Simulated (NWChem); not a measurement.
|  | SMILES | formula | geometry optimised at |
|---|---|---|---|
| A | FC[SiH3] | CH5FSi | PBE-D3(BJ)/def2-SVP |
| B | [Al]([CH3])([c]1ccccc1)[CH3] | C8H11Al | B3LYP/6-31G* (spherical d) |
| C | OB(P)P | BP2H5O | PBE-D3(BJ)/def2-SVP |
| D | [Al]([NH2])([NH2])[CH]=C | C2H7AlN2 | PBE0/def2-SVP |

Question: Rank by dipole moment, lowest first, as NWChem gives it at PBE/def2-SVP. Flexible species stand in one conformer each, which need not be the lowest.

Answer: B (0.05 D), D (1.00 D), A (1.42 D), C (1.71 D)
